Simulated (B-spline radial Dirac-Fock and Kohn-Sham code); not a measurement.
Calculated with a radial B-spline solver, using Dirac-Fock (average of configuration) total-energy differences with a finite nucleus, the Breit interaction including its frequency dependence, and self-energy and vacuum-polarisation corrections. No correlation.

Q: An atom or ion in its tabulated ground configuration has these computed binding energies (the last is its least bound level). Which is it?

| level | binding energy (eV) |
| --- | --- |
| K | 16929.1 |
| L1 | 3034.9 |
| L2 | 2824.9 |
| L3 | 2756.6 |
| M1 | 1026.3 |
| M2 | 946.0 |
| M3 | 931.7 |

A: Sr²⁰⁺: Z = 38 with 18 electrons, [Ne] 3s2 3p6. The hydrogen-like estimate √(E/Ry) = 35.3 for the K level lies 2.7 below Z; the outermost level, at 931.7 eV, points to the charge.

Q: Identify the element and charge state from the binding energies below (tabulated ground configuration; the least bound level is included).

```
level  binding energy (eV)
3p3/2               4488.8
4d5/2                919.5
4f5/2                567.7
4f7/2                557.0
5p1/2                432.1
   6s                194.4
   6p                164.1
```

A: U¹¹⁺: Z = 92 with 81 electrons, [Xe] 4f14 5d10 6s2 6p1.
